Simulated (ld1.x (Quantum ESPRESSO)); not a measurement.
# Wu–Cohen TM semilocal dataset for americium (Am), scalar-relativistic all-electron reference.

americium (Am), norm-conserving Troullier–Martins (semilocal form), made with ld1.x (Quantum ESPRESSO) 7.5 (Wu–Cohen, scalar-relativistic). Core [Xe] 4f14 5d10 5f7, reference 6s2 6p6 6d0 7s0 7p0 (charge +2). Waves: 6s (bound): rc 1.35 bohr; 6p (bound): rc 2.00 bohr; 6d (bound, empty): rc 3.60 bohr. Local part: the d channel. Core correction: a·sin(br)/r model core inside 1.10 bohr.

All-electron outer shells of the reference configuration (Wu–Cohen, scalar-relativistic, ld1.x):

| shell | level (eV) | outermost node (bohr) | outermost maximum (bohr) |
| --- | --- | --- | --- |
| 6s | -64.55 | 0.73 | 1.26 |
| 6p | -36.52 | 0.83 | 1.52 |
| 5f | -16.06 | 0.41 | 0.96 |
| 7s | -14.66 | 1.64 | 3.11 |
| 6d | -13.12 | 1.00 | 2.22 |
| 7p | -9.65 | 2.07 | 4.04 |

Calculated quality:

* Cutoffs needed: 60 Ry and 110 Ry (the cutoffs (Ry, on a coarse ladder) from which the occupation-weighted sum of valence levels, in a spherical-Bessel basis at the reference potential, stays within 10 and 1 mRy of its value at 400 Ry)
* Ghost test: no extra level below or beside the all-electron valence levels (s, p, d tested); the semilocal form is local in each channel, so this says nothing of the separable form that plane-wave codes build from it (spherical-Bessel basis up to 400 Ry, 20 bohr box)
* Configuration tests: 1 of 7 tests not solved or not reliable; not counted: 6s2 6p6 6d0 7s0 7p1 (solver errors, printed error -1.9 eV)

Generation and tests took about 2.8 s on one core of a shared server CPU.
